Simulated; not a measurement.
One start relaxed at several levels (unnamed code in def2-TZVP; PBE unrestricted, r2SCAN unrestricted, B3LYP (VWN5) unrestricted, PBE0 unrestricted): [H7Si3]+, multiplicity 1.

```xyz
10

Si     2.2830     0.3074     0.2170
Si     0.0035    -0.3870    -0.3943
Si    -2.2773    -0.0324     0.1527
H      2.9432    -0.9180     0.6473
H      2.0675     1.3148     1.2528
H      2.8668     0.8653    -1.0641
H      0.1393    -1.2600    -1.5397
H     -2.9265    -1.3569     0.2314
H     -2.8126     0.7894    -0.9249
H     -2.2870     0.6776     1.4218
```
Charge +1, spin multiplicity 1.

Bonds are judged by distance (1.2 times the sum of covalent radii, 1.32 for bridging hydrogen, 1.5 where pieces are held stiffly; atoms across a flat four-ring of two O, N, S or halogen bridges, and doubly bridged s-block atoms, are not joined).

```json
[
 {"level": "PBE", "first stationary point": "minimum", "lowering from it (kcal/mol)": "0.0", "final structure": "same bonds", "point group": "C2", "Si–Si bonds (Å)": "2.360", "Si–H bonds (Å)": "1.486 to 1.500", "lowest mode (cm⁻¹)": "42", "rough cost (core-s, shared machine)": "400"},
 {"level": "r2SCAN", "first stationary point": "minimum", "lowering from it (kcal/mol)": "0.0", "final structure": "same bonds", "point group": "C2", "Si–Si bonds (Å)": "2.350", "Si–H bonds (Å)": "1.475 to 1.489", "lowest mode (cm⁻¹)": "41", "rough cost (core-s, shared machine)": "600"},
 {"level": "B3LYP (VWN5)", "first stationary point": "minimum", "lowering from it (kcal/mol)": "0.0", "final structure": "same bonds", "point group": "C2", "Si–Si bonds (Å)": "2.377", "Si–H bonds (Å)": "1.472 to 1.485", "lowest mode (cm⁻¹)": "22", "rough cost (core-s, shared machine)": "500"},
 {"level": "PBE0", "first stationary point": "very flat minimum (lowest mode 8 cm⁻¹; its symmetry is not resolved)", "lowering from it (kcal/mol)": "0.0", "final structure": "same bonds", "point group": "not resolved", "Si–Si bonds (Å)": "[?]", "Si–H bonds (Å)": "[?]", "lowest mode (cm⁻¹)": "8", "rough cost (core-s, shared machine)": "400"}
]
```

### Question
Estimate the withheld PBE0 entries.

### Answer

- PBE0, Si–Si bonds (Å): 2.359 to 2.360
- PBE0, Si–H bonds (Å): 1.476 to 1.488

No other multiplicity that converged ends lower. At the end point <S²> = 0.00.
